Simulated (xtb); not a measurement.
The aim was a calculation of C6H14Se, charge +1, doublet, at a GFN2-xTB geometry (a state made from the parent by changing its charge; the spin is typed, not shown lowest) with xtb 6.7.1 with GFN2-xTB with ALPB(water).

Here is a job for xtb.
```
$ xtb mol.xyz --gfn 2 --chrg 1 --uhf 1 --alpb water --json

# file mol.xyz
21
C     2.05950006    0.96665272    1.04727159
C     1.44517531   -0.37054547    0.65574128
C     2.46758403   -1.34118426    0.10240029
Se    0.04441518   -0.02053221   -0.72361935
C    -1.51012594    0.36898858    0.46844313
C    -2.40514996    1.39707461   -0.19241692
C    -2.22921737   -0.94588539    0.73780365
H     2.58308967    1.41798213    0.20661849
H     2.78445127    0.79367771    1.84087247
H     1.31577984    1.66891908    1.42087076
H     0.91010986   -0.80484702    1.50562594
H     2.00978398   -2.28611468   -0.18436482
H     3.21326434   -1.54659297    0.86811592
H     2.98442504   -0.92516663   -0.76042411
H    -1.07705426    0.76037927    1.39345625
H    -1.87239715    2.32595774   -0.38771140
H    -2.81554331    1.02380064   -1.12883350
H    -3.23953569    1.61951293    0.47011767
H    -1.57378561   -1.68727914    1.19245994
H    -2.65018171   -1.35768516   -0.17750418
H    -3.04911936   -0.75505345    1.42830057
```

Output, abridged:

```
########################################################################
[ERROR] Program stopped due to fatal error
-2- reading geometry input 'mol.xyz' failed
-1- Error: Atom number missmatch in xyz file
 --> mol.xyz:1:1-2
  |
1 | 21
  | ^^ found 20 atoms in input
  |
########################################################################
```

### Question
Diagnose this run.

### Answer
The XYZ file lacks its comment line. The program stops before any SCF cycle: `-1- Error: Atom number missmatch in xyz file`. Mend: add the second line.
```diff
 21
+
```
The mended run converges to -22.77497 Eh.
